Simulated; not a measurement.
Reactions of GaH7OSi2 (`O[SiH2][GaH][SiH3]`).

Program: an electronic-structure code. Geometries: PBE0-D4/def2-TZVP. ΔE: electronic, gas phase. CCSD(T)/CBS adds triple-zeta CCSD(T) − MP2 to the extrapolated MP2 energy (def2 sets, frozen cores). This one scheme is used for every species. For Ga, Ge outer-core shells are correlated without core-valence functions, which leaves a few kJ/mol of doubt a bond. Scalar relativity is left out up to krypton. One conformer a species, not always the lowest.

(1) Order these by ΔE at CCSD(T)/CBS, lowest first. (Best estimate.)
A. `O[SiH2][GaH][SiH3]` + `FC(Cl)Cl` → `O[SiH2]C(F)Cl` + `[SiH3][GaH][Cl]`
B. `O[SiH2][GaH][SiH3]` + `N[CH2][GeH3]` → `O[SiH2][CH2][GeH3]` + `[NH2][GaH][SiH3]`
C. `O[SiH2][GaH][SiH3]` + `[AlH3]` → `O[SiH2][AlH2]` + `[SiH3][GaH2]`
D. `O[SiH2][GaH][SiH3]` + `[OH][GeH2][O][SiH3]` → `[SiH3][O][GeH2][SiH3]` + `O[SiH2][GaH][OH]`
E. `O[SiH2][GaH][SiH3]` + `N#CN` → `N#CN[SiH2]O` + `[SiH3][GaH2]`
F. `O[SiH2][GaH][SiH3]` + `CN(C)[SiH3]` → `CN([SiH3])[SiH2]O` + `[CH3][GaH][SiH3]`
G. `O[SiH2][GaH][SiH3]` + H₂S → `[SiH3][GaH][SH]` + `O[SiH3]`

Largest T1 diagnostic: 0.015, for `[NH2][GaH][SiH3]`.

Answers

(1) A (-184.4 kJ/mol), B (-157.6 kJ/mol), F (-131.7 kJ/mol), G (-101.9 kJ/mol), E (-63.1 kJ/mol), D (-30.5 kJ/mol), C (+18.1 kJ/mol).

Wall-clock times of runs on species here: PBE0-D4/def2-TZVP vibrational analysis (16 runs), 2.9 s to 4.9 min each. They ran on 2 to 4 threads of various AMD EPYC, Arm Neoverse and Intel Xeon processors (where recorded), plus one NVIDIA H100 GPU for one of the runs. Some shared hosts and GPUs; development build.
